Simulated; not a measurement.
Results of a calculation; reference values are marked as such.
Ba XXI, 36 electrons, occupied as [Ar] 3d10 4s1.75 4p6 4f0.25 (fractional occupations, a model configuration).

Level of theory: scalar-relativistic Kohn-Sham, SCAN, spin-unpolarised, spherical densities, finite nucleus; meta-GGA in the generalised Kohn-Sham scheme; Fermi nuclear charge, rms radius 4.8378 fm (a radial shooting solver on a logarithmic mesh with Libxc functionals).

Energy parts (hartree):
| part | energy |
|---|---|
| total | -7969.8941 |
| kinetic | 8423.1769 |
| electron-nucleus | -18562.5138 |
| Hartree | 2348.6250 |
| exchange-correlation | -179.1821 |

Orbitals (lengths in bohr, moments of r in powers of bohr):
\begin{tabular}{lrrr}
orbital & occ. & eigenvalue (hartree) & <r^2> \\ \hline
1s & 2 & -1391.564 & 0.0008887 \\
2s & 2 & -237.5034 & 0.01417 \\
2p & 6 & -214.9380 & 0.01127 \\
3s & 2 & -65.24975 & 0.09547 \\
3p & 6 & -57.94953 & 0.09523 \\
3d & 10 & -47.50226 & 0.08115 \\
4s & 1.75 & -26.05036 & 0.4371 \\
4p & 6 & -23.45799 & 0.4695 \\
4f & 0.25 & -15.64520 & 0.5044 \\
\end{tabular}

The highest occupied level is 4f at -425.73 eV. The density falls to 0.001 e/bohr^3 at r = 1.56 bohr. The electron density at the nucleus is 3.342e+05 e/bohr^3 (large components only). Summed over all electrons, <r^2> = 5.380 bohr^2, which gives a Langevin (diamagnetic) susceptibility term of -4.26 x 10^-6 cm^3/mol.

Timing: the calculation behind this took 0.11 s on one thread (processor not recorded).
